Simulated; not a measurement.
An input meant for VO(OH)3 (VO₄H₃) (charge 0, singlet).

```yaml
crystal:
  periodic: [false, false, false]
  atoms:
    - {symbol: V, position_ang: [0.000119, 0.000085, 0.006843]}
    - {symbol: O, position_ang: [1.594538, 0.450896, -0.545595]}
    - {symbol: O, position_ang: [1.594538, 0.400896, -0.595595]}
    - {symbol: H, position_ang: [2.326455, 0.597574, 0.000481]}
    - {symbol: O, position_ang: [-1.165999, 1.171926, -0.569996]}
    - {symbol: H, position_ang: [-1.679475, 1.716683, 0.037602]}
    - {symbol: O, position_ang: [-0.453053, -1.604025, -0.529078]}
    - {symbol: H, position_ang: [-0.644991, -2.311746, 0.097024]}
basis:
  gaussian: {orbitals: "6-31G*"}
hamiltonian: {xc: {name: PBE0}}
correlation: {method: rpa, electrons: outside_noble_gas}
scf: {lower_state_search: light}
```

```sh
$ dft run in.yaml --threads 4 --pin off --events-out ev --progress --plain --max-ram 3916MiB
```

Output, abridged:

```
Functional definition: PBE0
984 factors; integrals over basis functions are off by at most 7.8e-4 eV
mean field evaluation 1: about -24775.3242 eV, gradient 1.6e2 eV
mean field evaluation 2: about -24776.4705 eV, gradient 1.6e2 eV
mean field evaluation 4: about -24780.2897 eV, gradient 1.2e2 eV
mean field evaluation 8: about -24806.7624 eV, gradient 1.1e2 eV
mean field evaluation 16: about -24826.0533 eV, gradient 4.1e-4 eV
mean field evaluation 32: about -24773.8780 eV, gradient 1.3e2 eV
mean field evaluation 64: about -24800.6249 eV, gradient 1.8e1 eV
a density is far from that of the atoms, so the factors are made again for it
1134 factors; integrals over basis functions are off by at most 6.6e-4 eV
mean field evaluation 96: about -24826.0491 eV, gradient 2.8e-4 eV
mean field evaluation 128: about -24785.6732 eV, gradient 1.0e2 eV
mean field evaluation 160: about -24797.7155 eV, gradient 2.0e1 eV
mean field -24826.04908674 eV, -912.3404762374 hartree, gradient 4.0e-6 eV, S^2 0.000000; 5 other end points of the search recorded, 1 dependent functions left out; unrestricted orbitals would lower it
mean field evaluation 192: about -24763.3751 eV, gradient 2.6e-2 eV
unrestricted determinant -24763.37535279 eV, -910.0372589963 hartree, S^2 1.0148
13 core orbitals not correlated, not the lowest: weight in the atoms' cores, before any rotation towards them, 0.838 or more for the frozen orbitals, at most 0.037 for the correlated occupied ones
reference -24761.10795014 eV, -909.9539334859 hartree; 16, 16 occupied and 72, 72 virtual orbitals, 1134 factors
Total energy: -24788.35958284 eV, -910.9554125157 hartree
```

Question: What is wrong with this run?

Answer: One atom was put on top of another. The calculation finished and met its thresholds. The result belongs to that input, not to the species as meant. The restricted singlet (for correlated methods, its reference) is unstable: a solution with broken spin symmetry lies lower.

Cost: the run behind this (8 atoms in its input) took 24 s of wall time on 4 threads of Arm Neoverse N1. The host was shared with other jobs. The program was a development build.
